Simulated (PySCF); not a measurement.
## Dipole response of Bk⁵⁹⁺ (berkelium, charge +59)

[Kr] 4d2, high-spin 3F determinant. Calculation: PySCF 2.14, in an uncontracted even-tempered set (18 s from 9.2 bohr⁻², ratio 2.5; 14 p from 12 bohr⁻², ratio 2.5; 8 d from 12 bohr⁻², ratio 2.5; 4 f from 48 bohr⁻², ratio 2.7; 3 g from 73 bohr⁻², ratio 2.7); the spin-free X2C one-electron Hamiltonian (Gaussian nucleus). Coupled (time-dependent) response in atomic units; α is the mean over directions.

```csv
method,mean α (bohr³),C₆ (like pair),S(−4)
PBE0,0.01076,0.001879,3.249e-05
```

S(−4) is the Cauchy moment in α(ω) = α(0) + S(−4) ω² + …

Spin-orbit coupling is absent.

α(iu) at PBE0:

```json
{"u (hartree)": "0", "α(iu) (bohr³)": "0.01076"}
{"u (hartree)": "2.00", "α(iu) (bohr³)": "0.01063"}
{"u (hartree)": "4.00", "α(iu) (bohr³)": "0.01027"}
{"u (hartree)": "8.00", "α(iu) (bohr³)": "0.009066"}
{"u (hartree)": "12.0", "α(iu) (bohr³)": "0.007659"}
{"u (hartree)": "16.0", "α(iu) (bohr³)": "0.006381"}
{"u (hartree)": "20.0", "α(iu) (bohr³)": "0.005340"}
{"u (hartree)": "30.0", "α(iu) (bohr³)": "0.003632"}
{"u (hartree)": "40.0", "α(iu) (bohr³)": "0.002695"}
{"u (hartree)": "60.0", "α(iu) (bohr³)": "0.001759"}
{"u (hartree)": "100", "α(iu) (bohr³)": "0.001017"}
```

For an ion, C₆ is the dispersion term alone; charge-induced terms of lower order in 1/R come first.

Spin-orbit coupling is strong in this species (close to jj coupling), so the high-spin LS determinant is a model state, not a physical level.
